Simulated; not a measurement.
Reactions of `[GaH2][CH2][GeH3]`.

Calculated with an electronic-structure code (gas phase, PBE0-D4/def2-TZVP geometries, no zero-point term in ΔE). CBS: MP2 limit from def2 TZ/QZ plus the TZ coupled-cluster correction, frozen cores. This one scheme is used for every species. DFT in def2-TZVPP. For Ga, Ge outer-core shells are correlated without core-valence functions, which leaves a few kJ/mol of doubt a bond. Scalar relativity is left out up to krypton. Each species was taken in one conformer, which may not be the lowest.

```csv
reaction,CCSD(T)/CBS(def2) (kJ/mol)
`[GaH2][CH2][GeH3]` + HCl → `[Cl][GaH2]` + `[CH3][GeH3]`,?
`[GaH2][CH2][GeH3]` + `C=CC` → `C=[CH][GaH2]` + `C[CH2][GeH3]`,20
`[GaH2][CH2][GeH3]` + `O[SiH](O)O` → `[OH][GaH2]` + `O[SiH](O)[CH2][GeH3]`,?
`[GaH2][CH2][GeH3]` + H–F → `F[CH2][GeH3]` + `[GaH3]`,125
`[GaH2][CH2][GeH3]` + `O[SiH2]S[SiH3]` → `O[SiH2][S][GeH3]` + `[SiH3][CH2][GaH2]`,2
`[GaH2][CH2][GeH3]` + `NC[SiH3]` → `NC[SiH2][GeH3]` + `[CH3][GaH2]`,?
`[GaH2][CH2][GeH3]` + `C[SiH]1CN1` → `C[Si@H]1N[C@@H]1[GaH2]` + `[CH3][GeH3]`,-6
`[GaH2][CH2][GeH3]` + H₂O → `O[CH2][GaH2]` + GeH₄,123
`[GaH2][CH2][GeH3]` → `[CH3][GaH2]` + `[GeH2]`,168
`[GaH2][CH2][GeH3]` + `[GaH3]` → `[GaH2][GaH2]` + `[CH3][GeH3]`,-41
```

Q: Fill in the missing values. (Best estimate.)

A: the program gave: `[GaH2][CH2][GeH3]` + HCl → `[Cl][GaH2]` + `[CH3][GeH3]`: -128.2 kJ/mol; `[GaH2][CH2][GeH3]` + `O[SiH](O)O` → `[OH][GaH2]` + `O[SiH](O)[CH2][GeH3]`: +37.1 kJ/mol; `[GaH2][CH2][GeH3]` + `NC[SiH3]` → `NC[SiH2][GeH3]` + `[CH3][GaH2]`: -20.2 kJ/mol.

Largest T1 diagnostic: 0.015, for `[OH][GaH2]`.

Wall-clock times of runs on species here (2 to 13 atoms): PBE0-D4/def2-TZVPP single point (26 runs), 0.15 to 6 s each on 2 to 4 threads, plus one NVIDIA H100 GPU for 2 of the runs; PBE0-D4/def2-TZVP vibrational analysis (21 runs), 0.8 s to 3.2 min each on 2 to 4 threads. They ran on various AMD EPYC, Arm Neoverse and Intel Xeon processors (where recorded). Some hosts and some GPUs were shared with other jobs. The program was a development build.
